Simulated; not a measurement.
All-electron atom: Mt in [Rn] 5f14 6d7 7s2 (a chosen configuration; the ground configuration is not known).

Method: scalar-relativistic Kohn-Sham, SCAN, spin-unpolarised, spherical densities, finite nucleus; meta-GGA in the generalised Kohn-Sham scheme; Fermi nuclear charge, rms radius 6.02 fm (estimated from 0.836 A^(1/3) + 0.57 fm); computed with a radial shooting solver on a logarithmic mesh with Libxc functionals.

Energy parts (eV):
part                       energy
total                 -1186303.94
kinetic                1534521.19
electron-nucleus      -3129732.42
Hartree                 426561.19
exchange-correlation    -17653.90

Orbitals (lengths in bohr, moments of r in powers of bohr; <r^-3> diverges for s and p1/2; r(max) is where P^2 peaks; r(90%) holds 90 % of the orbital's charge):
orbital  occ.  eigenvalue (eV)    r(max)  <r^-3>  r(90%)      <r>
1s          2        -178642.7  0.005667       -  0.0196  0.01033
2s          2        -35923.17   0.03616       -  0.0685  0.04333
2p          6        -27507.86   0.03304  101900  0.0708  0.04306
3s          2        -9567.646    0.1042       -   0.166   0.1128
3p          6        -7307.629    0.1118   26520   0.182   0.1216
3d         10        -5849.380   0.09259    2418   0.173   0.1120
4s          2        -2694.520    0.2311       -   0.344   0.2409
4p          6        -1961.205    0.2561    7606   0.386   0.2680
4d         10        -1403.353    0.2588   652.3   0.407   0.2769
4f         14        -874.7929    0.2191   152.4   0.402   0.2640
5s          2        -675.3171    0.4628       -   0.674   0.4795
5p          6        -434.7155    0.5270    2103   0.778   0.5503
5d         10        -234.0959    0.5802   158.5   0.899   0.6236
5f         14         -50.2910    0.6525   25.40    1.18   0.7745
6s          2        -111.0809    0.9349       -    1.42    1.004
6p          6         -50.5517     1.135   371.8    1.81    1.265
6d          7          -6.1230     1.535   13.48    3.07    1.980
7s          2          -8.4767     2.279       -    3.93    2.682

The highest occupied level is 6d at -6.123 eV. The electron density at the nucleus is 3.073e+07 e/bohr^3 (large components only). Summed over all electrons, <r^2> = 81.53 bohr^2, which gives a Langevin (diamagnetic) susceptibility term of -64.6 x 10^-6 cm^3/mol.

Timing: the run behind this needed 0.24 s of wall time on one thread (processor not recorded).
